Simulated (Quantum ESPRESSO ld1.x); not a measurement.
Values are calculated unless marked as measured or tabulated.
Th2+, 88 electrons, occupied as [Rn] 5f1 6d1.

Code: ld1.x of Quantum ESPRESSO 7.5. Model: Dirac Kohn-Sham, LDA (Slater exchange, Perdew-Wang correlation), spin-unpolarised, spherical densities, point nucleus; open shells are shared between the two j in proportion to 2j + 1.

Energy parts (eV):
| part | energy |
|---|---|
| total | -721710 |
| kinetic | 875142 |
| electron-nucleus | -1854120 |
| Hartree | 269400 |
| exchange-correlation | -12132 |

Orbitals (lengths in bohr, moments of r in powers of bohr; <r^-3> diverges for s and p1/2):
orbital      occ.  eigenvalue (eV)      <r^2>  <r^-3>  small-component weight
1s1/2           2          -109744  0.0002783       -                1.21e-01
2s1/2           2         -20335.8   0.004117       -                2.84e-02
2p1/2           2         -19596.7   0.002851       -                2.85e-02
2p3/2           4         -16165.3   0.004019   32600                2.43e-02
3s1/2           2         -5101.22    0.02664       -                9.71e-03
3p1/2           2         -4765.64    0.02399       -                9.67e-03
3p3/2           4         -3979.81    0.03015    8005                8.43e-03
3d3/2           4         -3443.71    0.02269    1422                8.33e-03
3d5/2           6         -3282.42    0.02433    1108                8.01e-03
4s1/2           2         -1287.60     0.1243       -                3.49e-03
4p1/2           2         -1137.66     0.1244       -                3.39e-03
4p3/2           4         -934.881     0.1528    2084                2.91e-03
4d3/2           4         -694.683     0.1532   345.3                2.71e-03
4d5/2           6         -657.191     0.1623   261.9                2.59e-03
4f5/2           6         -341.764     0.1590   63.49                2.25e-03
4f7/2           8         -332.205     0.1636   59.58                2.20e-03
5s1/2           2         -290.422     0.5447       -                1.10e-03
5p1/2           2         -233.278     0.5966       -                1.00e-03
5p3/2           4         -186.590     0.7349   477.4                8.42e-04
5d3/2           4         -103.277     0.9561   63.91                6.54e-04
5d5/2           6         -96.4605      1.018   47.80                6.18e-04
6s1/2           2         -55.9961      2.684       -                2.62e-04
6p1/2           2         -39.8009      3.391       -                2.08e-04
6p3/2           4         -32.1774      4.337   75.53                1.63e-04
7s1/2           0         -14.5325      14.61       -                5.19e-05
6d3/2         0.4         -14.2863      8.994   5.720                7.72e-05
5f5/2    0.428571         -14.1473      3.323   4.277                2.35e-04
6d5/2         0.6         -13.6850      9.637   4.210                7.19e-05
5f7/2    0.571429         -13.5452      3.527   3.885                2.23e-04
7p1/2           0         -10.8265      20.08       -                3.90e-05
7p3/2           0          -9.5726      24.44   13.06                3.33e-05

The highest occupied level is 5f7/2 at -13.545 eV. The configuration is held as typed, so some empty levels lie below it. For comparison, the ionisation energy in NIST's Atomic Spectra Database is 18.32 eV (semi-empirical). In exact Kohn-Sham theory the highest level is minus the ionisation energy, but local and semilocal functionals leave it too shallow, through self-interaction and a potential that decays too fast; potentials with the right tail come closer. The density falls to 0.001 e/bohr^3 at r = 4.15 bohr. Summed over all electrons, <r^2> = 62.92 bohr^2, which gives a Langevin (diamagnetic) susceptibility term of -49.8 x 10^-6 cm^3/mol.

Beside tabulated values, note that spin-unpolarised runs miss the spin-polarisation part of the exchange energy of open shells.

The run behind this needed 0.85 s (wall time) on one thread (processor not recorded).
